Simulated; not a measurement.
Two members of one family (Series AlX3), computed with an electronic-structure code in the gas phase. The two geometries come from different levels. Binding counts from free atoms in the multiplicity of their measured ground term, without zero-point energy. The structures are stationary points that may keep the symmetry of their start.

First: Al(NCO)3 (singlet, charge 0, PBE0-D4/def2-SVP geometry).

Cartesian coordinates in Å:
```
Al -0.002 0.000 0.000
N 0.570 0.887 -1.402
C 0.963 1.495 -2.362
O 1.344 2.082 -3.292
N 0.436 0.531 1.614
C 0.741 0.899 2.717
O 1.036 1.256 3.786
N -1.013 -1.420 -0.212
C -1.703 -2.394 -0.355
O -2.372 -3.337 -0.494
```

| level | HOMO (eV) | LUMO (eV) | gap (eV) | binding per atom (eV) |
| --- | --- | --- | --- | --- |
| PBE-D4/def2-SVP | -7.23 | -2.22 | 5.01 | 6.04 |
| PBE-D4/def2-TZVP | -7.43 | -2.37 | 5.07 | 5.94 |
| r2SCAN-D4/def2-TZVP | -7.74 | -2.04 | 5.70 | 5.64 |
| PBE0-D4/def2-SVP | -8.70 | -1.47 | 7.23 | 5.72 |
| PBE0-D4/def2-TZVP | -8.84 | -1.58 | 7.27 | 5.63 |

Second: AlMe3 (singlet, charge 0, PBE-D4/def2-SVP geometry).

```csv
atom,x (Å),y (Å),z (Å)
Al1,0.000,0.004,-0.008
C2,0.474,-1.722,-0.838
H3,-0.402,-2.343,-1.116
H4,1.107,-2.328,-0.150
H5,1.086,-1.573,-1.754
C6,1.419,1.281,0.494
H7,1.417,1.457,1.592
H8,1.243,2.277,0.031
H9,2.440,0.953,0.211
C10,-1.892,0.446,0.336
H11,-2.047,1.453,0.777
H12,-2.350,-0.296,1.027
H13,-2.492,0.393,-0.600
```

Problem. Estimate the same table for the second.

Solution. 
```tsv
level	HOMO (eV)	LUMO (eV)	gap (eV)	binding per atom (eV)
PBE-D4/def2-SVP	-6.19	-1.12	5.08	3.80
PBE-D4/def2-TZVP	-6.28	-1.18	5.10	3.79
r2SCAN-D4/def2-TZVP	-6.54	-0.83	5.72	3.77
PBE0-D4/def2-SVP	-7.51	-0.34	7.17	3.78
PBE0-D4/def2-TZVP	-7.55	-0.40	7.15	3.76
```

Run times: 19 timed runs behind this (inputs of 10 to 13 atoms) needed 0.85 to 29 s of wall time each (median 6 s), on 4 threads of AMD EPYC 7R43 or Arm Neoverse V1. Among them: PBE0-D4/def2-SVP single point (2 runs, 10 to 13 atoms), 0.9 to 2 s each; PBE-D4/def2-SVP relaxation (13 atoms), 4.7 s; r2SCAN-D4/def2-TZVP single point (3 runs, 10 to 13 atoms), 3.6 to 17 s each; PBE0-D4/def2-SVP relaxation (10 atoms), 10 s. This isn't a like-for-like benchmark. The hosts were shared, so the times are rough. The program was a development build.
